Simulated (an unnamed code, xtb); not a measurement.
One start relaxed at several levels (xtb for GFN2-xTB, else the unnamed code in def2-TZVP; the unnamed code runs unrestricted): [TiCl3(OH)]+, start shape: square planar, trans Cl/Cl, Cl/O.

```xyz
6

Ti     0.0223    -0.2720     0.2365
Cl     2.0407    -0.6382    -0.3202
Cl     0.1347    -1.8386     1.6745
Cl    -1.9977     0.0945     0.7937
O     -0.0657     0.9551    -0.8898
H     -0.1343     1.6992    -1.4949
```
Charge +1, spin multiplicity 2.

Bonds are judged by distance (1.2 times the sum of covalent radii, 1.32 for bridging hydrogen, 1.5 where pieces are held stiffly; atoms across a flat four-ring of two O, N, S or halogen bridges, and doubly bridged s-block atoms, are not joined).

The multiplicity alone is fixed; the levels may sit in different spatial states.

```json
[
 {"level": "GFN2-xTB", "first stationary point": "minimum", "lowering from it (kcal/mol)": "0.0", "final structure": "same bonds, four-coordinate with largest angles of 117° and 117°", "point group": "C3v", "Cl–Ti bonds (Å)": "2.158", "O–Ti bonds (Å)": "1.646", "O–H bonds (Å)": "0.965", "lowest mode (cm⁻¹)": "80", "rough cost (core-s, shared machine)": "-"},
 {"level": "PBE", "first stationary point": "minimum", "lowering from it (kcal/mol)": "0.0", "final structure": "same bonds, four-coordinate with largest angles of 115° and 115°", "point group": "Cs", "Cl–Ti bonds (Å)": "2.143 to 2.273", "O–Ti bonds (Å)": "1.729", "O–H bonds (Å)": "0.977", "lowest mode (cm⁻¹)": "77", "rough cost (core-s, shared machine)": "500"},
 {"level": "PBE0", "first stationary point": "minimum", "lowering from it (kcal/mol)": "0.0", "final structure": "[?]", "point group": "Cs", "Cl–Ti bonds (Å)": "[?]", "O–Ti bonds (Å)": "[?]", "O–H bonds (Å)": "[?]", "lowest mode (cm⁻¹)": "80", "rough cost (core-s, shared machine)": "900"}
]
```

Question: Estimate the withheld PBE0 entries.

Answer: 
- PBE0, final structure: same bonds, four-coordinate with largest angles of 116° and 116°, with a short Cl···Cl contact of 2.70 Å
- PBE0, Cl–Ti bonds (Å): 2.121 to 2.261
- PBE0, O–Ti bonds (Å): 1.705
- PBE0, O–H bonds (Å): 0.966

The multiplicity was held at 2; other spin states were not compared, and one may lie lower.
GFN2-xTB: This xTB method has no spin polarisation; the multiplicity only sets the occupations.
PBE, PBE0: At the end point <S²> = 0.76.
